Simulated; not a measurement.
Spin moment (Bohr magnetons)/spin density at the nucleus (e/bohr^3) across the periodic table, ions of charge +2 in their NIST ground configurations, period by period with the f blocks last; some elements are not shown. Calculated with a radial shooting solver on a logarithmic mesh with Libxc functionals: scalar-relativistic Kohn-Sham, r2SCAN, spin-polarised, spherical densities, finite nucleus; open shells are filled with parallel spins first (spin-orbit coupling, left out, can overturn this in heavy ions); meta-GGA in the generalised Kohn-Sham scheme; Fermi nuclear charge, rms radius of each element as measured or else 0.836 A^(1/3) + 0.57 fm.

B 1/2.57  N 1/0.0276  O 2/0.0498  F 3/0.0696  Ne 2/0.0119
Al 1/4.52  P 1/-0.0756  S 2/-0.000231  Cl 3/0.167  Ar 2/0.280
K 1/0.184  Sc 1/-0.259  Ti 2/-0.502  V 3/-0.744  Cr 4/-0.986  Mn 5/-1.24  Fe 4/-0.960  Co 3/-0.705  Ni 2/-0.467  Cu 1/-0.238  Ga 1/17.4  As 1/-0.781  Se 2/-1.01  Br 3/-0.947  Kr 2/0.0426
Rb 1/0.216  Zr 2/-2.02  Nb 3/-3.12  Mo 4/-4.20  Tc 5/-5.24  Ru 4/-4.11  Rh 3/-3.00  Pd 2/-1.90  Ag 1/-0.895  In 1/39.5  Sb 1/-2.12  Te 2/-3.09  I 3/-3.44  Xe 2/-0.860
Cs 1/0.0148  Lu 1/74.5  Hf 2/-10.1  Ta 3/-16.1  W 4/-22.5  Re 5/-29.4  Os 4/-24.4  Ir 3/-18.7  Pt 2/-12.7  Au 1/-6.68  Tl 1/265  Bi 1/-18.3  Po 2/-31.2  At 3/-41.2  Rn 2/-20.5
Fr 1/-7.74  Lr 1/597  Db 3/821  Sg 4/945  Bh 5/1080  Hs 6/1220
La 1/-2.25  Ce 2/0.916  Pr 3/1.82  Nd 4/2.92  Pm 5/4.20  Sm 6/5.65  Eu 7/7.29  Gd 8/5.36  Tb 5/6.92  Dy 4/6.09  Ho 3/5.01  Er 2/3.62  Tm 1/1.96
Ac 1/175  Th 2/-14.5  Pa 3/-15.6  U 4/-4.87  Np 5/-6.53  Pu 6/-8.08  Am 7/-9.48  Cm 6/-8.13  Bk 5/-8.00  Cf 4/-7.47  Es 3/-6.12  Fm 2/-4.11  Md 1/-1.94

Time and hardware: 86 timed runs behind this needed 0.1 to 0.38 s of wall time each (median 0.23 s), on one thread (processor not recorded).
